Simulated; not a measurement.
Reaction (redistribution): `CO[SiH](O)Br` + `F[CH2][SnH2][SH]` → `CO[SiH](O)S` + `F[CH2][SnH2][Br]`

Calculated with an electronic-structure code (gas phase, PBE0-D4/def2-TZVP geometries, no zero-point term in ΔE). CCSD(T)/CBS adds triple-zeta CCSD(T) − MP2 to the extrapolated MP2 energy (def2 sets, frozen cores). Functionals use def2-TZVPP. B3LYP here is the variant with VWN-RPA as its local correlation; programs differ in this. def2 core potentials past Kr. For Br, Sn outer-core shells are correlated without core-valence functions, which leaves a few kJ/mol of doubt a bond. Scalar relativity is left out up to krypton. One conformer a species, not always the lowest.

```json
{"level": "PBE-D4", "ΔE (kcal/mol)": "-0.5", "difference from CCSD(T)/CBS": "-0.2"}
{"level": "r2SCAN-D4", "ΔE (kcal/mol)": "-0.6", "difference from CCSD(T)/CBS": "-0.3"}
{"level": "PBE0-D4", "ΔE (kcal/mol)": "-0.7", "difference from CCSD(T)/CBS": "-0.4"}
{"level": "B3LYP-D4", "ΔE (kcal/mol)": "-0.7", "difference from CCSD(T)/CBS": "-0.4"}
{"level": "ωB97M-V", "ΔE (kcal/mol)": "-0.5", "difference from CCSD(T)/CBS": "-0.2"}
{"level": "B2PLYP", "ΔE (kcal/mol)": "-0.5", "difference from CCSD(T)/CBS": "-0.2"}
{"level": "PBE", "ΔE (kcal/mol)": "-0.6", "difference from CCSD(T)/CBS": "-0.3"}
{"level": "r2SCAN", "ΔE (kcal/mol)": "-0.6", "difference from CCSD(T)/CBS": "-0.3"}
{"level": "PBE0", "ΔE (kcal/mol)": "-0.8", "difference from CCSD(T)/CBS": "-0.5"}
{"level": "HF/def2-TZVPP", "ΔE (kcal/mol)": "-1.8", "difference from CCSD(T)/CBS": "-1.5"}
{"level": "MP2/def2-TZVPP", "ΔE (kcal/mol)": "0.5", "difference from CCSD(T)/CBS": "0.8"}
{"level": "SCS-MP2/def2-TZVPP", "ΔE (kcal/mol)": "0.1", "difference from CCSD(T)/CBS": "0.4"}
{"level": "CCSD/def2-TZVPP", "ΔE (kcal/mol)": "-0.2", "difference from CCSD(T)/CBS": "0.1"}
{"level": "MP2/def2-QZVPP", "ΔE (kcal/mol)": "0.3", "difference from CCSD(T)/CBS": "0.6"}
{"level": "MP2/CBS(def2)", "ΔE (kcal/mol)": "0.2", "difference from CCSD(T)/CBS": "0.5"}
{"level": "CCSD/CBS(def2)", "ΔE (kcal/mol)": "-0.5", "difference from CCSD(T)/CBS": "-0.2"}
{"level": "CCSD(T)/CBS", "ΔE (kcal/mol)": "-0.3", "difference from CCSD(T)/CBS": "0"}
```

Largest T1 diagnostic among the species: 0.012.

In def2-TZVPP, CCSD(T) changes the Hartree–Fock value by +1.9 kcal/mol (the triples alone add +0.2 kcal/mol) and MP2 changes it by +2.4 kcal/mol.

CCSD(T)/CBS has its own doubt, a few kJ/mol and more with outer-core shells, so smaller differences from it don't rank the levels.

Wall times of runs on species here (8 to 11 atoms): PBE-D4/def2-TZVPP single point (4 runs), 1.9 to 3.6 s each on 2 to 4 threads; r2SCAN-D4/def2-TZVPP single point (4 runs), 4.1 to 7 s each on 2 to 4 threads; B97M-V/def2-TZVPP single point (2 runs), 7.5 to 10 s each on 4 threads; wB97M-V/def2-TZVPP single point (4 runs), 9 to 18 s each on 2 to 4 threads; PBE0-D4/def2-TZVP relaxation (4 runs), 25 s to 2.1 min each on 2 to 4 threads, plus one NVIDIA H100 GPU for one of the runs; CCSD(T)/def2-TZVPP single point (4 runs), 13 s to 3.5 min each on 2 to 4 threads, plus one NVIDIA H100 GPU for one of the runs. They ran on various AMD EPYC and Arm Neoverse processors (where recorded). Some hosts and some GPUs were shared, so the times are rough. The program was a development build.
